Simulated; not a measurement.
A set of 12 reactions (ligand exchange), with CCSD(T)/CBS values in kJ/mol:

| reaction | ΔE |
| --- | --- |
| `[CH3][Ga]([OH])[OH]` + H₂Se → `[OH][Ga]([OH])[SeH]` + CH₄ | -104.9 |
| `CO[SiH](F)[Se]C` + `[AsH3]` → `C[Se][AsH2]` + `CO[SiH2]F` | 30.7 |
| `[O]=[Nb]([Cl])([Cl])[Cl]` + H–F → `[O]=[Nb]([F])([Cl])[Cl]` + HCl | 0.2 |
| `C=CS[Si](F)(F)F` + CH₃SH → `CS[Si](F)(F)F` + `C=CS` | -4.3 |
| `C=C(F)S[SiH3]` + `[NH2][SnH2][OH]` → `[OH][SnH2][NH][SiH3]` + `C=C(F)S` | -5.7 |
| `CB[SiH2]Cl` + `NC[SiH3]` → `CBNC[SiH3]` + `[SiH3]Cl` | -169.4 |
| `COB(C)Br` + HCl → `CB(Cl)Br` + CH₃OH | 60.4 |
| `CB(C)[SiH2]F` + H–F → `CB(F)[SiH2]F` + CH₄ | -136.5 |
| `[OH][Ga]([Cl])[Br]` + H–F → `[OH][Ga]([F])[Br]` + HCl | 39.3 |
| `CC[SiH](F)[SiH3]` + `[OH][GaH][SH]` → `[SiH3][O][GaH][SH]` + `CC[SiH2]F` | -109.8 |
| `C[SiH2]BBr` + CH₃NH₂ → `CNBBr` + `C[SiH3]` | -166.2 |
| `O[SiH]([SiH3])S` + NH₃ → `N[SiH]([SiH3])S` + H₂O | 40.0 |

Program: an electronic-structure code. Geometries: PBE0-D4/def2-TZVP. ΔE: electronic, gas phase. CCSD(T)/CBS adds triple-zeta CCSD(T) − MP2 to the extrapolated MP2 energy (def2 sets, frozen cores). This one scheme is used for every species. Functionals use def2-TZVPP. B3LYP here is the variant with VWN-RPA as its local correlation; programs differ in this. Elements past krypton have def2 core potentials. For As, Br, Ga, Nb, Se, Sn outer-core shells are correlated without core-valence functions, which leaves a few kJ/mol of doubt a bond. Scalar relativity is left out up to krypton. Each species was taken in one conformer, which may not be the lowest.

(1) Give the mean, mean absolute and largest difference (level minus CCSD(T)/CBS, kJ/mol) for: PBE-D4, r2SCAN-D4, B3LYP-D4, ωB97X-V, PBE, PBE0, B3LYP, HF/def2-TZVPP, MP2/def2-TZVPP, CCSD/def2-TZVPP, CCSD(T)/def2-TZVPP, MP2/def2-QZVPP, MP2/CBS(def2), CCSD/CBS(def2). (An estimate is asked.)

The largest T1 diagnostic in the set is 0.021, for `[O]=[Nb]([F])([Cl])[Cl]` (customary mark 0.02).

CCSD(T)/CBS is a level of theory with its own doubt, and the functionals carry their triple-zeta basis error, so these figures describe this set and don't rank the functionals.

Answers

(1) Computed: 
```
             level  mean  mean absolute  largest
            PBE-D4   1.5            6.7     28.1
         r2SCAN-D4  -2.2            5.4    -12.7
          B3LYP-D4  -3.4            4.5    -10.8
           ωB97X-V  -2.5            4.4    -18.7
               PBE   0.2            8.2     28.8
              PBE0  -0.1            5.4     18.2
             B3LYP  -5.5            6.9    -18.3
     HF/def2-TZVPP  -9.0           11.0    -27.8
    MP2/def2-TZVPP  -2.6            4.6     10.6
   CCSD/def2-TZVPP  -2.7            3.6     -8.0
CCSD(T)/def2-TZVPP  -1.9            2.7     -6.0
    MP2/def2-QZVPP  -1.6            4.1     13.0
     MP2/CBS(def2)  -0.7            4.5     14.7
    CCSD/CBS(def2)  -0.8            1.3     -3.8
```

Wall times of runs on species here (2 to 15 atoms): PBE-D4/def2-TZVPP single point (43 runs), 0.2 to 4.9 s each on 2 to 4 threads, plus one NVIDIA H100 GPU for 2 of the runs; r2SCAN-D4/def2-TZVPP single point (43 runs), 0.45 to 9.1 s each on 2 to 4 threads, plus one NVIDIA H100 GPU for 2 of the runs; MP2/def2-QZVPP single point (28 runs), 4.7 to 47 s each on 2 to 4 threads, plus one NVIDIA H100 GPU for 3 of the runs; PBE0-D4/def2-TZVP vibrational analysis (36 runs), 0.8 s to 5.1 min each on 2 to 4 threads, plus one NVIDIA H100 GPU for 3 of the runs. They ran on various AMD EPYC, Arm Neoverse and Intel Xeon processors (where recorded). Some hosts and some GPUs were shared, and the program was a development build.
